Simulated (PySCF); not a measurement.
# Electronic structure of Po⁺ (polonium, charge +1) at the UHF level

Configuration: [Xe] 4f14 5d10 6s1 6p4, high-spin 4P determinant (an excited configuration). Calculation: PySCF 2.14, in ANO-RCC-VTZP; the spin-free X2C one-electron Hamiltonian (Gaussian nucleus).

* Total energy: -22189.935270 hartree
* One-electron energy: -30287.0467 hartree
* Hartree (Coulomb) energy: 8503.4117 hartree
* Exchange energy: -406.3003 hartree
* ⟨S²⟩: 3.7681
* ⟨L²⟩: 2.023
* Sum of ⟨r⟩: 47.91 bohr
* Sum of ⟨r²⟩: 65.29 bohr²
* Traceless quadrupole moment −½Σ⟨3z² − r²⟩ along its main axis: -3.06 e·bohr²
* Langevin diamagnetic susceptibility: -51.7 ×10⁻⁶ cm³/mol

| shell | electrons | mean orbital energy (hartree) | spread (hartree) | rms radius, mean of both spins (bohr) |
| --- | --- | --- | --- | --- |
| 1s α | 1 | -3440.50713 | 0 | 0.0175 |
| 1s β | 1 | -3440.49938 | 0 | 0.0175 |
| 2s α | 1 | -627.20954 | 0 | 0.0706 |
| 2s β | 1 | -627.20567 | 0 | 0.0706 |
| 2p α | 3 | -538.07838 | 0.00141 | 0.0654 |
| 2p β | 3 | -538.07576 | 0.00083 | 0.0654 |
| 3s α | 1 | -155.28425 | 0 | 0.180 |
| 3s β | 1 | -155.27688 | 0 | 0.180 |
| 3p α | 3 | -129.40762 | 0.00310 | 0.183 |
| 3p β | 3 | -129.40238 | 0.00007 | 0.183 |
| 3d α | 5 | -102.32536 | 0.00252 | 0.168 |
| 3d β | 5 | -102.32397 | 0.00187 | 0.168 |
| 4s α | 1 | -37.91091 | 0 | 0.393 |
| 4s β | 1 | -37.89747 | 0 | 0.393 |
| 4p α | 3 | -29.25180 | 0.00619 | 0.419 |
| 4p β | 3 | -29.24267 | 0.00077 | 0.419 |
| 4d α | 5 | -18.97398 | 0.00579 | 0.444 |
| 4d β | 5 | -18.96999 | 0.00438 | 0.444 |
| 4f α | 7 | -7.77478 | 0.00652 | 0.466 |
| 4f β | 7 | -7.77133 | 0.00524 | 0.466 |
| 5s α | 1 | -7.63568 | 0 | 0.866 |
| 5s β | 1 | -7.60100 | 0 | 0.866 |
| 5p α | 3 | -5.06297 | 0.01538 | 0.978 |
| 5p β | 3 | -5.04117 | 0.00033 | 0.978 |
| 5d α | 5 | -1.96011 | 0.02035 | 1.25 |
| 5d β | 5 | -1.92871 | 0.00820 | 1.25 |
| 6s α | 1 | -1.26148 | 0 | 2.19 |
| 6p α | 3 | -0.69431 | 0.04793 | 2.77 |
| 6p β | 1 | -0.53003 | 0 | 2.77 |

Spin-orbit coupling is strong in this species (close to jj coupling), so the high-spin LS determinant is a model state, not a physical level.

Densities and radii are taken from the X2C orbitals without a picture-change correction, which distorts them close to the nucleus.

Spin-orbit constants ζ (cm⁻¹) from the X2C one-electron operator on these orbitals: bare nucleus, nucleus screened by l(l+1)(2l+1)/3 electrons, and screened by the Breit-Pauli mean field of the electrons.

```json
{"shell": "2p", "bare": "12110000", "screened nucleus": "11830000", "mean field": "n/a"}
{"shell": "3p", "bare": "2752000", "screened nucleus": "2686000", "mean field": "n/a"}
{"shell": "3d", "bare": "420200", "screened nucleus": "370100", "mean field": "n/a"}
{"shell": "4p", "bare": "678900", "screened nucleus": "662700", "mean field": "n/a"}
{"shell": "4d", "bare": "93260", "screened nucleus": "82160", "mean field": "n/a"}
{"shell": "4f", "bare": "20250", "screened nucleus": "13500", "mean field": "n/a"}
{"shell": "5p", "bare": "126900", "screened nucleus": "123800", "mean field": "n/a"}
{"shell": "5d", "bare": "12080", "screened nucleus": "10640", "mean field": "n/a"}
{"shell": "6p", "bare": "14070", "screened nucleus": "13740", "mean field": "n/a"}
```

To first order the Landé constant is A = -4579 cm⁻¹, so the lowest level has J = 5/2 and lies 0.852 eV below the centre of the term. This holds in LS coupling only, and this species is close to jj coupling.
